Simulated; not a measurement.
Input (B3LYP-D3(BJ)/def2-TZVP):

Input:
```yaml
crystal:
  periodic: [false, false, false]
  atoms:
    - {symbol: Cl, position_ang: [-0.00000000, -0.00000000, -1.71953890]}
    - {symbol: Br, position_ang: [0.00000000, 0.00000000, 0.83520461]}
basis:
  gaussian:
    orbitals: def2-TZVP
hamiltonian:
  xc: b3lyp
  dispersion: d3bj
magnetization: {spin_polarized: true, initial_magnetization: 2}
phonons: {temperatures: {t_min: 298.15, t_max: 298.15, t_step: 100}}
```

Output:

```
WARN dft: RAYON_NUM_THREADS=1 ignored (pool sized by the plan → 1); use --threads N
Functional definition: B3LYP
integrals: 0.03 GiB planned
581 factors; integrals over basis functions are off by at most 2.8e-4 eV
mean field: 0.39 GiB planned
mean field evaluation 1: about -82567.6682 eV, gradient 1.1e1 eV
mean field evaluation 2: about -82562.4818 eV, gradient 3.0e1 eV
mean field evaluation 4: about -82568.3651 eV, gradient 1.3e0 eV
mean field evaluation 8: about -82568.4003 eV, gradient 4.9e-2 eV
mean field evaluation 16: about -82568.4004 eV, gradient 3.2e-5 eV
mean field evaluation 32: about -82568.2732 eV, gradient 4.0e0 eV
mean field -82568.40035917 eV, -3034.3327463276 hartree, gradient 3.2e-5 eV, S^2 2.005362; 4 other end points of the search recorded, 0 dependent functions left out
the calculation of the forces begins
reference -82568.40055804 eV, -3034.3327536358 hartree; 27, 25 occupied and 58, 60 virtual orbitals, 581 factors
these checks for a lower state are left out or cut short: stability, starts, cluster_reference, orbital_swaps, neighbouring_geometries, increment
integrals: 0.03 GiB planned
581 factors; integrals over basis functions are off by at most 2.8e-4 eV
mean field: 0.39 GiB planned
mean field -82568.40035918 eV, -3034.3327463281 hartree, gradient 1.1e-6 eV, S^2 2.005362; 0 other end points of the search recorded, 0 dependent functions left out
the calculation of the forces begins
reference -82568.40055805 eV, -3034.3327536362 hartree; 27, 25 occupied and 58, 60 virtual orbitals, 581 factors
these checks for a lower state are left out or cut short: stability, starts, cluster_reference, orbital_swaps, neighbouring_geometries, increment
integrals: 0.03 GiB planned
581 factors; integrals over basis functions are off by at most 2.8e-4 eV
mean field: 0.39 GiB planned
mean field -82568.40035918 eV, -3034.3327463281 hartree, gradient 1.1e-6 eV, S^2 2.005362; 0 other end points of the search recorded, 0 dependent functions left out
the calculation of the forces begins
reference -82568.40055805 eV, -3034.3327536362 hartree; 27, 25 occupied and 58, 60 virtual orbitals, 581 factors
these checks for a lower state are left out or cut short: stability, starts, cluster_reference, orbital_swaps, neighbouring_geometries, increment
integrals: 0.03 GiB planned
581 factors; integrals over basis functions are off by at most 2.8e-4 eV
mean field: 0.39 GiB planned
mean field -82568.40035918 eV, -3034.3327463281 hartree, gradient 4.7e-7 eV, S^2 2.005362; 0 other end points of the search recorded, 0 dependent functions left out
the calculation of the forces begins
reference -82568.40055805 eV, -3034.3327536362 hartree; 27, 25 occupied and 58, 60 virtual orbitals, 581 factors
these checks for a lower state are left out or cut short: stability, starts, cluster_reference, orbital_swaps, neighbouring_geometries, increment
integrals: 0.03 GiB planned
581 factors; integrals over basis functions are off by at most 2.8e-4 eV
mean field: 0.39 GiB planned
mean field evaluation 64: about -82568.4004 eV, gradient 2.4e-6 eV
mean field -82568.40035918 eV, -3034.3327463281 hartree, gradient 4.7e-7 eV, S^2 2.005362; 0 other end points of the search recorded, 0 dependent functions left out
the calculation of the forces begins
reference -82568.40055805 eV, -3034.3327536362 hartree; 27, 25 occupied and 58, 60 virtual orbitals, 581 factors
these checks for a lower state are left out or cut short: stability, starts, cluster_reference, orbital_swaps, neighbouring_geometries, increment
integrals: 0.03 GiB planned
581 factors; integrals over basis functions are off by at most 2.8e-4 eV
mean field: 0.39 GiB planned
mean field -82568.40031589 eV, -3034.3327447370 hartree, gradient 2.8e-6 eV, S^2 2.005359; 0 other end points of the search recorded, 0 dependent functions left out
the calculation of the forces begins
reference -82568.40051470 eV, -3034.3327520434 hartree; 27, 25 occupied and 58, 60 virtual orbitals, 581 factors
these checks for a lower state are left out or cut short: stability, starts, cluster_reference, orbital_swaps, neighbouring_geometries, increment
integrals: 0.03 GiB planned
581 factors; integrals over basis functions are off by at most 2.8e-4 eV
mean field: 0.39 GiB planned
mean field -82568.40036579 eV, -3034.3327465710 hartree, gradient 8.0e-7 eV, S^2 2.005366; 0 other end points of the search recorded, 0 dependent functions left out
the calculation of the forces begins
reference -82568.40056471 eV, -3034.3327538809 hartree; 27, 25 occupied and 58, 60 virtual orbitals, 581 factors
these checks for a lower state are left out or cut short: stability, starts, cluster_reference, orbital_swaps, neighbouring_geometries, increment
integrals: 0.03 GiB planned
581 factors; integrals over basis functions are off by at most 2.8e-4 eV
mean field: 0.39 GiB planned
mean field -82568.40035918 eV, -3034.3327463281 hartree, gradient 1.1e-6 eV, S^2 2.005362; 0 other end points of the search recorded, 0 dependent functions left out
the calculation of the forces begins
reference -82568.40055805 eV, -3034.3327536362 hartree; 27, 25 occupied and 58, 60 virtual orbitals, 581 factors
these checks for a lower state are left out or cut short: stability, starts, cluster_reference, orbital_swaps, neighbouring_geometries, increment
integrals: 0.03 GiB planned
581 factors; integrals over basis functions are off by at most 2.8e-4 eV
mean field: 0.39 GiB planned
mean field -82568.40035918 eV, -3034.3327463281 hartree, gradient 1.1e-6 eV, S^2 2.005362; 0 other end points of the search recorded, 0 dependent functions left out
the calculation of the forces begins
reference -82568.40055805 eV, -3034.3327536362 hartree; 27, 25 occupied and 58, 60 virtual orbitals, 581 factors
these checks for a lower state are left out or cut short: stability, starts, cluster_reference, orbital_swaps, neighbouring_geometries, increment
integrals: 0.03 GiB planned
581 factors; integrals over basis functions are off by at most 2.8e-4 eV
mean field: 0.39 GiB planned
mean field evaluation 96: about -82568.4004 eV, gradient 8.8e-6 eV
mean field -82568.40035918 eV, -3034.3327463281 hartree, gradient 4.7e-7 eV, S^2 2.005362; 0 other end points of the search recorded, 0 dependent functions left out
the calculation of the forces begins
reference -82568.40055805 eV, -3034.3327536362 hartree; 27, 25 occupied and 58, 60 virtual orbitals, 581 factors
these checks for a lower state are left out or cut short: stability, starts, cluster_reference, orbital_swaps, neighbouring_geometries, increment
integrals: 0.03 GiB planned
581 factors; integrals over basis functions are off by at most 2.8e-4 eV
mean field: 0.39 GiB planned
mean field -82568.40035918 eV, -3034.3327463281 hartree, gradient 4.7e-7 eV, S^2 2.005362; 0 other end points of the search recorded, 0 dependent functions left out
the calculation of the forces begins
reference -82568.40055805 eV, -3034.3327536362 hartree; 27, 25 occupied and 58, 60 virtual orbitals, 581 factors
these checks for a lower state are left out or cut short: stability, starts, cluster_reference, orbital_swaps, neighbouring_geometries, increment
integrals: 0.03 GiB planned
581 factors; integrals over basis functions are off by at most 2.8e-4 eV
mean field: 0.39 GiB planned
mean field -82568.40036579 eV, -3034.3327465710 hartree, gradient 8.0e-7 eV, S^2 2.005366; 0 other end points of the search recorded, 0 dependent functions left out
the calculation of the forces begins
reference -82568.40056471 eV, -3034.3327538809 hartree; 27, 25 occupied and 58, 60 virtual orbitals, 581 factors
these checks for a lower state are left out or cut short: stability, starts, cluster_reference, orbital_swaps, neighbouring_geometries, increment
integrals: 0.03 GiB planned
581 factors; integrals over basis functions are off by at most 2.8e-4 eV
mean field: 0.39 GiB planned
mean field -82568.40031589 eV, -3034.3327447370 hartree, gradient 2.8e-6 eV, S^2 2.005359; 0 other end points of the search recorded, 0 dependent functions left out
the calculation of the forces begins
reference -82568.40051470 eV, -3034.3327520434 hartree; 27, 25 occupied and 58, 60 virtual orbitals, 581 factors
Total energy: -82568.46368904 eV, -3034.3350736576 hartree
Atom 0 at    -0.000000    -0.000000    -1.719539 Å, force     0.000000     0.000000    -0.001417 eV/Å
Atom 1 at     0.000000     0.000000     0.835205 Å, force     0.000000    -0.000000     0.001417 eV/Å
Dipole moment:     0.000000     0.000000     0.172328 e Å
Vibrations: 255.62 cm⁻¹, zero-point energy 0.015847 eV
```
